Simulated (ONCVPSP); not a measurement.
Plane-wave convergence, ONCV potential for nobelium

ONCVPSP 4.0.1 input, shortened (lines: element, Z, core and valence counts, functional; n l f; lmax; l rc ep ncon nbas qcut; lloc lpopt rc5 dvloc0; l nproj debl; icmod fcfact rcfact), Wu-Cohen, scalar-relativistic:

```
  No 102.00   14    4  -118130      upf
    1    0    2.00
    2    0    2.00
    2    1    6.00
    3    0    2.00
    3    1    6.00
    3    2   10.00
    4    0    2.00
    4    1    6.00
    4    2   10.00
    4    3   14.00
    5    0    2.00
    5    1    6.00
    5    2   10.00
    5    3   13.00
    6    0    2.00
    6    1    6.00
    6    2    1.50
    7    0    1.50
    3
    0    2.20    0.00    5    9    6.00
    1    1.55    0.00    3    7    5.90
    2    2.50    0.00    5    9    3.80
    3    2.70    0.46    4    7    3.60
    4    5    1.10   -1.00
    0    2    2.70
    1    3    3.00
    2    1    1.40
    3    3    0.40
    1    0.45    0.00
```

For each optimised wave give the share of its norm inside rc, the residual kinetic energy above qcut (Ha) and the cutoffs (Ha) for errors of 10, 1, 0.1 and 0.01 mHa per electron.

| wave | norm inside rc | residual KE | 10 mHa | 1 mHa | 0.1 mHa | 0.01 mHa |
| --- | --- | --- | --- | --- | --- | --- |
| 6s | 0.985 | 9.9e-06 | 9.8 | 13.2 | 15.7 | 18.0 |
| 7s | 0.115 | 9.2e-06 | 7.2 | 12.3 | 15.3 | 17.9 |
| 6p | 0.567 | 8.2e-04 | 12.2 | 17.1 | 64.2 | not reached |
| p projector 2 | 0.071 | 1.0e-03 | 12.2 | 17.5 | 35.5 | 74.0 |
| p projector 3 | 0.058 | 4.0e-03 | 15.6 | 25.2 | 75.3 | 120.5 |
| 6d | 0.377 | 4.5e-04 | 4.7 | 6.6 | 11.0 | 35.1 |
| f projector 1 | 0.109 | 2.4e-03 | 3.4 | 11.8 | 25.6 | 31.4 |
| f projector 2 | 0.168 | 2.1e-02 | 10.4 | 32.4 | 38.0 | 49.3 |
| f projector 3 | 0.171 | 7.8e-02 | 13.7 | 43.1 | 49.6 | 71.0 |

The occupied waves need 17 Ha and 64 Ha for 1 and 0.1 mHa. The cutoffs count occupied waves only; projector 3 of the f channel, the hardest unoccupied one, needs 43 Ha at the loose tolerance. Note: ghosts flagged at negative energy: s at -172.9 eV, f at -11.5 eV; GHOST(+) flagged for d at 25.4 eV, f at 126.9 eV, p at 189.5 eV. A true bound ghost makes a file unfit for plane-wave use. 1 of 4 tests not solved or not reliable.

Timing: the ONCVPSP run behind this needed 8.7 s on one thread (processor not recorded).
